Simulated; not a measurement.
Reactions of C2H8AlN, SMILES `[CH3][Al]([CH3])[NH2]`.

Isolated molecules relaxed with PBE0-D4/def2-TZVP; ΔE leaves out vibrations. CBS: MP2 limit from def2 TZ/QZ plus the TZ coupled-cluster correction, frozen cores. This one scheme is used for every species. Functionals use def2-TZVPP. Elements past krypton have def2 core potentials. For Mg, Te outer-core shells are correlated without core-valence functions, which leaves a few kJ/mol of doubt a bond. Each species was taken in one conformer, which may not be the lowest. Close contacts that the SMILES don't draw, and that count in the energies: Cl···Al 2.55 Å in `[CH3][Al]([CH3])[O]BCl`.

```json
{"reaction": "`[CH3][Al]([CH3])[NH2]` + `C1=C[Te]1` → `[CH3][AlH][CH3]` + `NC1=C[Te]1`", "PBE-D4 (kJ/mol)": "116", "CCSD(T)/CBS(def2) (kJ/mol)": "143"}
{"reaction": "`[CH3][Al]([CH3])[NH2]` + `[SiH3][O][Mg][Cl]` → `[CH3][Al]([CH3])[Cl]` + `[NH2][Mg][O][SiH3]`", "PBE-D4 (kJ/mol)": "59", "CCSD(T)/CBS(def2) (kJ/mol)": "62"}
{"reaction": "`[CH3][Al]([CH3])[NH2]` + `N=C=O` → `[CH3][Al]([CH3])[N]=C=O` + NH₃", "PBE-D4 (kJ/mol)": "-54", "CCSD(T)/CBS(def2) (kJ/mol)": "-61"}
{"reaction": "`[CH3][Al]([CH3])[NH2]` + `CC(N)=O` → `[CH3][Al]([NH2])[NH2]` + `CC(C)=O`", "PBE-D4 (kJ/mol)": "-25", "CCSD(T)/CBS(def2) (kJ/mol)": "-47"}
{"reaction": "`[CH3][Al]([CH3])[NH2]` + `OBCl` → `[CH3][Al]([CH3])[O]BCl` + NH₃", "PBE-D4 (kJ/mol)": "-65", "CCSD(T)/CBS(def2) (kJ/mol)": "-68"}
```

Largest T1 diagnostic: 0.018, for `N=C=O`.

Wall times of runs on species here (4 to 13 atoms): PBE-D4/def2-TZVPP single point (15 runs), 0.9 to 4.2 s each on 2 to 4 threads, plus one NVIDIA H100 GPU for one of the runs; PBE0-D4/def2-TZVP vibrational analysis (14 runs), 7.5 s to 3.2 min each on 2 to 4 threads. They ran on various AMD EPYC, Arm Neoverse and Intel Xeon processors (where recorded). Some hosts and some GPUs were shared, and the program was a development build.
